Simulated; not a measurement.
Excited configurations of Sg IV: one electron is placed in a higher orbital outside [Rn] 5f14 6d2. The ground configuration is [Rn] 5f14 6d3. Calculated with a radial shooting solver on a logarithmic mesh with Libxc functionals: Dirac Kohn-Sham, PBE, spin-unpolarised, spherical densities, point nucleus; open shells fill j = l - 1/2 first. Excitation = E - E(ground); binding = E(ion) - E, where the ion is the core of charge +4; n* = 4/sqrt(2 binding) in atomic units, and the quantum defect is n - n*.

\begin{tabular}{lrrrrr}
outer orbital & excitation (eV) & binding (eV) & n* & eigenvalue (eV) & <r> (bohr) \\ \hline
6f5/2 & 20.751 & 14.576 & 3.865 & -12.008 & 4.061 \\
7s1/2 & 0.406 & 34.921 & 2.497 & -30.652 & 2.534 \\
7p1/2 & 7.437 & 27.890 & 2.794 & -24.189 & 2.902 \\
7d3/2 & 19.033 & 16.294 & 3.655 & -14.160 & 4.489 \\
7f5/2 & 25.792 & 9.535 & 4.778 & -8.274 & 7.256 \\
\end{tabular}

The Delta-SCF ionisation energy is 35.327 eV (NIST Atomic Spectra Database: 35.5 eV, semi-empirical). Self-interaction in the functional shifts the binding energies and quantum defects, so they are the method's values and not measured ones. Spin polarisation and multiplet splitting are left out, so open shells lie too high by an amount that depends on their filling.

Beside tabulated values, note that spin-unpolarised runs miss the spin-polarisation part of the exchange energy of open shells.

Time and hardware: 7 timed runs behind this took 0.25 to 0.28 s of wall time each (median 0.26 s), on one thread (processor not recorded).
